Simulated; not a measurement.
Born–Oppenheimer molecular dynamics of CH$_{9}$N$_{3}$Si (14 atoms, charge 0, multiplicity 1). It starts from a rough guess of a transition structure, not a stationary point.

All numbers below come from UKS LDA/STO-3G.

```
ensemble                      : NVE (velocity Verlet)
time step                     : 0.5 fs
steps asked                   : 150
starting velocities drawn for : 100 K
seed                          : 81233
```

First frame:

```xyz
14
Properties=species:S:1:pos:R:3
Si -0.128 0.512 -0.342
H 1.081 0.216 -1.746
N 0.710 -0.902 -0.088
C 0.632 -1.858 0.997
H 1.327 -0.595 -1.245
N 0.133 2.001 0.467
N -1.768 0.616 -0.808
H 0.966 -1.434 1.950
H -0.382 -2.248 1.136
H 1.286 -2.696 0.752
H -0.388 2.836 0.257
H 1.046 2.216 0.821
H -2.214 -0.132 -1.307
H -2.302 1.468 -0.844
```

How far do the bonds stretch over the last three quarters of this one trajectory? (Pairs bonded in most of those frames.)


| bond | mean (Å) | spread (Å) | shortest | longest |
| --- | --- | --- | --- | --- |
| Si1–H2 | 1.531 | 0.153 | 1.28 | 1.75 |
| Si1–N3 | 1.781 | 0.110 | 1.61 | 1.95 |
| Si1–N6 | 1.767 | 0.027 | 1.72 | 1.82 |
| Si1–N7 | 1.737 | 0.059 | 1.64 | 1.84 |
| N3–C4 | 1.501 | 0.073 | 1.36 | 1.60 |
| N3–H5 | 1.087 | 0.114 | 0.90 | 1.28 |
| C4–H8 | 1.116 | 0.024 | 1.08 | 1.16 |
| C4–H9 | 1.115 | 0.012 | 1.09 | 1.14 |
| C4–H10 | 1.109 | 0.022 | 1.08 | 1.15 |
| N6–H11 | 1.054 | 0.044 | 0.98 | 1.13 |
| N6–H12 | 1.051 | 0.021 | 1.01 | 1.09 |
| N7–H13 | 1.038 | 0.028 | 0.99 | 1.08 |
| N7–H14 | 1.039 | 0.025 | 1.00 | 1.08 |

Mean temperature of the second half: 1305 K. The conserved energy stayed within 2 meV per atom of its start (net change -0.29 meV per atom), so there is no drift, though single steps change it by up to 22 meV in the whole system, a sign of fast motions only just resolved. The system heated up, since it started high on the potential surface and ran downhill. A run of 0.075 ps of so small a system gives no equilibrium averages. The orbitals stay closed-shell, which can raise the energy where a bond breaks towards radicals; this wasn't checked here. Limits of this set-up: minimal basis.

The run took 7.6 min on 1 thread of Intel(R) Xeon(R) Platinum 8175M CPU @ 2.50GHz (Skylake/Cascade Lake), with other jobs on the host, peak memory 0.13 GiB.
